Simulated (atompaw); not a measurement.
**Pseudopotential generation for Cl (Z = 17): PAW (atompaw), PBE, scalar-relativistic.**

Input for atompaw 4.2.0.5:

```
Cl 17
GGA-PBE scalarrelativistic loggrid 1500 logderivrange -4 5 226
3 3 0 0 0 0
3 1 4
0 0 0
c
c
v
c
v
1
1.10 0.95 0.75 0.90
y
-0.15
n
y
0.25
n
custom rrkj gramschmidtortho besselshape
2 1 troulliermartins
1.10
1.10
1.00
1.00
PWSCFOUT
UPFDX 0.0125d0 UPFXMIN -7.d0 UPFZMESH 17.d0
END
```

Command:

```bash
atompaw < Cl.input > Cl.log
```

Resulting log (summary file):

```
Completed calculations for Cl (AE)

 Exchange-correlation type: GGA, Perdew-Burke-Ernzerhof

 Radial integration grid is logarithmic
 r0 =   4.7245608E-04 h =   8.0317534E-03   n =      1500 rmax =   8.0000000E+01

 Scalar relativistic calculation

 AEatom converged in  22 iterations
   nz     =  17.00
   delta  =       1.613973215457E-17

 All Electron Orbital energies:
  n  l      occupancy      energy
  1  0      2.0000000E+00 -2.0317996E+02
  2  0      2.0000000E+00 -1.9515649E+01
  3  0      2.0000000E+00 -2.3588781E+00
  2  1      6.0000000E+00 -1.5029492E+01
  3  1      4.0000000E+00 -1.4277692E+00

 Total energy
   Total                    :     -921.84684307580255

 ---
 Completed calculations for Cl (SC)

 Exchange-correlation type: GGA, Perdew-Burke-Ernzerhof

 Radial integration grid is logarithmic
 r0 =   4.7245608E-04 h =   8.0317534E-03   n =      1500 rmax =   8.0000000E+01

 Scalar relativistic calculation

 SCatom converged in   1 iterations
   nz     =  17.00
   delta  =       1.552787236587E-17

 Valence Electron Orbital energies:
  n  l      occupancy      energy
   3  0      2.0000000E+00 -2.3588781E+00
   3  1      4.0000000E+00 -1.4277692E+00

 Total energy
   Total                    :     -921.84684307662724
   Valence                  :      -78.18730232858925

 PAW parameters:
       lmax =            1
         rc =    1.1059236616428076
        irc =          967
   rc_shape =   0.95699497955822810
    rc_vloc =   0.75198097530287167
    rc_core =   0.90464926862035722
   Vloc: Norm-conserving Troullier-Martins with l= 2;e=   1.0000E+00
   Projector type: RRKJ pseudization + Gram-Schmidt ortho.
   Bessel compensation charge shape zeroed at   9.5699E-01

 Number of basis functions     4
 No.   n  nodes  l      Energy         Cp coeff         Occ
  1    3    2    0   -0.2358878E+01  0.1000000E+01  0.2000000E+01
  2  999    3    0   -0.1500000E+00  0.5746609E-02  0.0000000E+00
  3    3    1    1   -0.1427769E+01  0.1000000E+01  0.4000000E+01
  4  999    2    1    0.2500000E+00  0.3490460E-02  0.0000000E+00

 Eigenvalues of overlap operator (in the basis of projectors):
    1        3.74916677E+00
    2        1.15670508E+01
    3        2.00072201E+01
    4        1.40347027E+02

 Orbital leakage outside PAW augmentation regions
   orb  is_core?  %out_of_sphere
   1 0    T           0.00
   2 0    T           0.49
   3 0    F          75.50
   2 1    T           0.60
   3 1    F          82.00

 Summary of PAW energies
   Total valence energy     :    -78.18724595344365
   Smooth energy            :     70.36085131519634
   One center               :   -148.54809726863999
   Smooth kinetic           :     10.04673726803738
   Vloc energy              :     -0.25394947893198
   Smooth exch-corr         :     -7.94558888070670
   One-center xc            :    -47.47107316148895
```

Note: ghost states, extra bound levels that the all-electron valence spectrum of the same l lacks: s at -230.1 eV, p at -165.2 eV. A true bound ghost makes a file unfit for plane-wave use.

The run took about 0.59 s on one core of a shared server CPU.
